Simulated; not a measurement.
Reactions of AlH₆NOSi (`[OH][AlH][NH][SiH3]`).

Program: an electronic-structure code. Geometries: PBE0-D4/def2-TZVP. ΔE: electronic, gas phase. CBS: MP2 limit from def2 TZ/QZ plus the TZ coupled-cluster correction, frozen cores. This one scheme is used for every species. DFT in def2-TZVPP. def2 core potentials past Kr. For As, Br, Se, Te outer-core shells are correlated without core-valence functions, which leaves a few kJ/mol of doubt a bond. Scalar relativity is left out up to krypton. One conformer a species, not always the lowest.

| reaction | B2PLYP (kcal/mol) | HF/CBS(def2) (kcal/mol) | PBE-D4 (kcal/mol) |
| --- | --- | --- | --- |
| `[OH][AlH][NH][SiH3]` + `N[AsH][TeH]` → `[SiH3][NH][AlH][TeH]` + `N[AsH]O` | 18.6 | 17.9 | 17.5 |
| `[OH][AlH][NH][SiH3]` + `CC(=S)[SeH]` → `[SiH3][NH][AlH][SeH]` + `CC(O)=S` | -0.4 | -5.2 | -3.1 |
| `[OH][AlH][NH][SiH3]` + `OC(O)=S` → `OC(=S)O[SiH3]` + `[NH2][AlH][OH]` | -10.0 | -10.1 | -9.2 |
| `[OH][AlH][NH][SiH3]` + `O[Si](O)(O)Cl` → `[SiH3][NH][AlH][Cl]` + orthosilicic acid | -10.0 | -12.8 | -8.7 |
| `[OH][AlH][NH][SiH3]` + `C[SiH](Br)Br` → `[SiH3][SiH](Br)Br` + `C[NH][AlH][OH]` | 35.7 | 38.0 | 30.0 |
| `[OH][AlH][NH][SiH3]` + H₂S → `[OH][AlH][SH]` + `N[SiH3]` | -2.7 | -2.6 | -4.1 |
| `[OH][AlH][NH][SiH3]` + `CC[SiH2]O` → `CC[SiH2]O[SiH3]` + `[NH2][AlH][OH]` | -13.0 | -15.7 | -11.1 |
| `[OH][AlH][NH][SiH3]` + `C#[C][Al]([CH3])[F]` → `C#[C][AlH][OH]` + `[CH3][Al]([F])[NH][SiH3]` | -1.2 | -0.9 | -1.4 |
| `[OH][AlH][NH][SiH3]` + `F[SiH2]OC[SiH3]` → `[OH][AlH][CH2]O[SiH2]F` + `[SiH3]N[SiH3]` | 13.4 | 13.8 | 12.3 |
| `[OH][AlH][NH][SiH3]` + `BO[SiH2]F` → `B[O][AlH][OH]` + `F[SiH2]N[SiH3]` | -4.0 | -3.4 | -4.3 |

Task: Give the CCSD(T)/CBS values in the same order. (Best estimate.)

Result: Computed: 17.5, -0.6, -10.3, -10.6, 35.9, -2.6, -12.8, -1.3, 13.0, -3.5 kcal/mol.

Largest T1 diagnostic: 0.017, for `CC(O)=S`.

Wall-clock times of runs on species here (3 to 15 atoms): PBE-D4/def2-TZVPP single point (30 runs), 0.2 to 4.8 s each on 2 to 4 threads, plus one NVIDIA H100 GPU for 2 of the runs; PBE0-D4/def2-TZVP vibrational analysis (22 runs), 2.9 s to 4.1 min each on 2 to 4 threads, plus one NVIDIA H100 GPU for one of the runs. They ran on various AMD EPYC, Arm Neoverse and Intel Xeon processors (where recorded). Some hosts and some GPUs were shared, and the program was a development build.
